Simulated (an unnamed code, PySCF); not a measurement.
## Lu(HCOO)3 in two programs

Lu(HCOO)3 (singlet in the valence; each metal's 4f electrons, 14 of them, lie in its core potential, out of spins and levels), relaxed with PySCF 2.14.0, RKS B3LYP, Lu lcecp-1-SVP with ECP60, O def2-SVP, C def2-SVP, H def2-SVP; non-relativistic Hamiltonian with scalar-relativistic core potentials where named; density fitting; no spin-orbit coupling:

```xyz
13

Lu    0.0000    0.0000    0.0000
O     1.9979    0.4288    1.0149
O     1.9979   -0.4288   -1.0149
C     2.6227    0.0000    0.0000
H     3.7322    0.0000    0.0000
O    -1.3703    1.5158    1.0149
O    -0.6276    1.9446   -1.0149
C    -1.3113    2.2713    0.0000
H    -1.8661    3.2322    0.0000
O    -0.6276   -1.9446    1.0149
O    -1.3703   -1.5158   -1.0149
C    -1.3113   -2.2713    0.0000
H    -1.8661   -3.2322    0.0000
```

There the HOMO–LUMO gap is 7.64 eV. The 4f levels lie in the core potential and are missing.

The same geometry by the unnamed code (PBE, PAW with the 4f shell of lanthanides and the 5f shell of actinides in the valence, a periodic box with 9 Å of vacuum):

| spin-orbit coupling | gap (eV) | largest force component (eV/Å) |
| --- | --- | --- |
| without | 5.25 | 0.55 |

Q: What does the run with spin-orbit coupling give?

A: gap (eV): 5.22, largest force component (eV/Å): 0.55. It took 37 s on 4 threads of Arm Neoverse V1 (shared host), peak memory 4 GiB.

The spin-orbit runs use fully relativistic datasets of their own, so changes of a few hundredths of an eV needn't come from the coupling.

An lcecp potential fixes the number of 4f electrons, so in runs with it no electron can move into or out of that shell.

The two programs differ in functional, so their gaps don't test each other.
